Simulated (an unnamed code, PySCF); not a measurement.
Gas-phase reaction R1 + R2 → P1, each structure at its B3LYP-D3(BJ)/def2-SVP stationary point, reached from a drawn start (curvature not checked).
R1: F2H6O2Si3 (SMILES F[Si](F)(O[SiH3])O[SiH3]), charge 0, multiplicity 1.
P1, F2H8O3Si3 (SMILES F[Si](F)(O[SiH3])O[SiH3].O) (charge 0, multiplicity 1):
```xyz
16

F      0.357     3.168    -0.675
Si     0.197     1.577    -0.562
F      0.274     1.026    -2.086
O     -1.261     1.252     0.057
Si    -2.358     0.069     0.490
O      1.446     0.997     0.286
Si     2.214    -0.363     0.878
H     -2.891    -0.627    -0.712
H     -3.478     0.776     1.169
H     -1.755    -0.903     1.439
H      3.317     0.132     1.745
H      2.799    -1.167    -0.229
H      1.290    -1.189     1.698
O     -0.056    -1.351    -0.856
H     -0.143    -2.313    -0.862
H      0.049    -1.083    -1.782
```
R2: H2O (SMILES O), charge 0, multiplicity 1.

P less R. No zero-point or thermal terms. One arrangement of each flexible species, with no search for the lowest. No counterpoise correction.

The values were computed with the unnamed code (Gaussian orbitals); PySCF for the D3/D4 terms. No computed number here is a measurement.

Question: One of these levels gives -3.99 kcal/mol for the reaction energy. Which?
(A) r2SCAN-D4/def2-TZVPPD
(B) PBE/def2-TZVPPD
(C) B3LYP-D4/def2-TZVPPD
(D) PBE0/def2-TZVPPD

Answer: D, PBE0/def2-TZVPPD. The others give -3.33 (PBE/def2-TZVPPD), -7.20 (r2SCAN-D4/def2-TZVPPD), -6.44 (B3LYP-D4/def2-TZVPPD)

The unnamed code is a first-principles code.
